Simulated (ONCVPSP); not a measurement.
## Pseudopotentials across the periodic table

Generated with ld1.x 7.5 (TM, RRKJ, ultrasoft, PAW), atompaw 4.2 or ONCVPSP 4.0.1. The cutoff is in Ry: for ld1.x and atompaw files where the sum of valence levels is converged to 10 mRy in a Bessel basis, for ONCV files where the hardest occupied wave has 1 mHa per electron of residual kinetic energy. The error is the largest all-electron minus pseudo excitation energy over each file’s own test configurations (ionisations up to +4, promotions, holes and added fractions of an electron), all of which were solved. The labels leave out finer settings (local radius, basis sizes, second energies), which also bear on the numbers. Spin-polarised tests are not counted. The rows are a selection from randomly drawn settings: files with unsolved tests, undetermined cutoffs or missed reference levels are left out.

A true bound ghost makes a file unfit for plane-wave use even where its test errors are small: the radial tests pick states by their node count and pass the ghost by.

| element | potential | cutoff (Ry) | largest error (meV) | bound ghosts |
| --- | --- | --- | --- | --- |
| H | ONCV, PBE, scalar-relativistic, rc 1.05 (s), local smoothed, core correction no, reference 1s0.75, qcut 3.6, projectors 1 | 102 | +0.4 | none |
| Tl | ONCV, BLYP, scalar-relativistic, rc 2.00/2.05/2.00 (spd), local s, core correction no, reference 5d10 6s2, qcut 2.8/4.4/8.5, projectors 0/1/2 | 46 | +31 | none |
| At | ONCV, PBE, scalar-relativistic, rc 1.80/2.30/1.85 (spd), local smoothed, core correction yes, reference 5d10 6s1.5 6p5.5, qcut 2.9/3.9/7.9, projectors 2/2/2 | 62 | -18 | s |
| Pu | ONCV, PBE, fully relativistic, rc 2.30/1.90/3.20/1.45 (spdf), local smoothed, core correction no, reference 5f5 6s2 6p6 6d1 7s2, qcut 4.8/3.5/4.4/11.1, projectors 2/1/2/3 | 100 | +203 | none |

Task: Fill in the row for P: ONCV, PBE, scalar-relativistic, rc 1.05/0.80 (sp), local smoothed, core correction yes, reference 2s2 2p6 3s2 3p3, qcut 9.7/20, projectors 2/2.

Result: cutoff 276 Ry, largest error +356 meV, bound ghosts: none.

Task: Fill in the row for C: ONCV, PBEsol, scalar-relativistic, rc 1.25/2.70 (sp), local smoothed, core correction no, reference 2s1.5 2p2.5, qcut 4.3/4.9, projectors 2/2.

Result: cutoff 112 Ry, largest error +1205 meV, bound ghosts: none.

Task: Fill in the row for Ho: ONCV, LDA (Perdew-Wang 92), scalar-relativistic, rc 2.25/2.40/3.35 (spd), local smoothed, core correction yes, reference 5s2 5p6 5d1 6s1 6p1, qcut 6.7/5.8/5.5, projectors 2/2/3.

Result: cutoff 29 Ry, largest error -39 meV, bound ghosts: none.

Timing: 7 timed runs behind this took 0.58 to 10 s of wall time each (median 3.3 s), on one thread (processor not recorded). Launch command of the longest: `oncvpspr.x < Pu.dat > Pu.out`.
